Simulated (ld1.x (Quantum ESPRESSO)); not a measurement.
## dysprosium: RRKJ pseudisation with PBEsol, scalar-relativistic reference atom.

- Element: Dy (Z = 66)
- Generator: ld1.x (Quantum ESPRESSO) 7.5
- Type: norm-conserving RRKJ (Kleinman–Bylander form)
- Functional: PBEsol
- Relativity: scalar-relativistic
- Frozen core: [Kr] 4d10
- Valence charge: 20
- Reference configuration: 4f10 5s2 5p6 5d0 6s0 6p0 (charge +2)
- Partial waves: 5s (bound): rc 1.20 bohr; 5p (bound): rc 2.30 bohr; 4f (bound): rc 1.20 bohr; 5d (bound, empty): rc 1.85 bohr
- Local potential: the d channel
- Core correction: none

All-electron outer shells of the reference configuration (PBEsol, scalar-relativistic, ld1.x):

| shell | level (eV) | outermost node (bohr) | outermost maximum (bohr) |
| --- | --- | --- | --- |
| 4p | -305.19 | 0.28 | 0.51 |
| 4d | -166.82 | 0.26 | 0.53 |
| 5s | -63.07 | 0.63 | 1.16 |
| 5p | -39.42 | 0.67 | 1.33 |
| 4f | -17.10 | – | 0.54 |
| 6s | -14.33 | 1.55 | 3.04 |
| 5d | -13.49 | 0.76 | 1.91 |
| 6p | -9.98 | 1.85 | 3.75 |

(1) Is a potential produced?

Results:

(1) No. ld1.x (Quantum ESPRESSO) 7.5 stopped with "compute_chi: n is too large": the Bessel-function wave could not be built (negative determinant in compute_phi), and the routine for χ then failed on it.

The calculation behind this lasted 0.11 s of wall time on one thread (processor not recorded).
